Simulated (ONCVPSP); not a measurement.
**Wu-Cohen ONCV dataset for neodymium (Nd), scalar-relativistic all-electron reference.**

```
Element                 : Nd (Z = 60)
Generator               : ONCVPSP 4.0.1
Type                    : optimised norm-conserving Vanderbilt (ONCV)
Functional              : Wu-Cohen
Relativity              : scalar-relativistic
Frozen core             : [Kr] 4d10
Valence charge          : 14
Reference configuration : 4f4 5s2 5p6 6s1.5 (charge +0.5)
Partial waves           : 5s+6s: rc 2.05 bohr, ncon 4, nbas 7, qcut 4.7 1/bohr, 2 projectors; 5p: rc 1.90 bohr, ncon 3, nbas 6, qcut 3.9 1/bohr, 3 projectors, debl 4.15 Ha; d scattering state at 0.31 Ha: rc 1.80 bohr, ncon 4, nbas 8, qcut 5.2 1/bohr, 3 projectors, debl 3.1 Ha; 4f: rc 1.50 bohr, ncon 4, nbas 9, qcut 12.2 1/bohr, 2 projectors, debl 3.9 Ha
Local potential         : polynomial inside 0.95 bohr (lpopt 4, dvloc0 2 Ha)
Core correction         : Teter function fitted to the true core (icmod 2), fcfact 0.25
```

In the d channel the program set the typed energies aside and used 0.050, 3.150, 6.250 Ha.

All-electron outer shells of the reference configuration (Wu-Cohen, scalar-relativistic, ld1.x):

```csv
shell,level (eV),outermost node (bohr),outermost maximum (bohr)
5s,-43.34,0.72,1.32
5p,-24.94,0.77,1.50
6s,-5.79,1.77,3.69
4f,-4.59,–,0.67
```

Calculated quality:

| Quantity | Value |
| --- | --- |
| Cutoffs needed | 59 Ha and 65 Ha (the cutoffs (Ha) at which the residual kinetic energy of the hardest occupied pseudo-wave falls to 1 and 0.1 mHa per electron) |
| Ghost test | ghosts flagged at negative energy: s at -53.5 eV; GHOST(+) flagged for p at 293.3 eV; a true bound ghost makes a file unfit for plane-wave use |
| Configuration tests | tests left out (the all-electron energies of this program are off by 10 to 40 meV for near-neutral 4f atoms) |
| rms error of d²Exc/dni dnj | 8.98 mHa without and 3.14 mHa with the model core |

Generation and tests took about 8.7 s on one core of a shared server CPU.
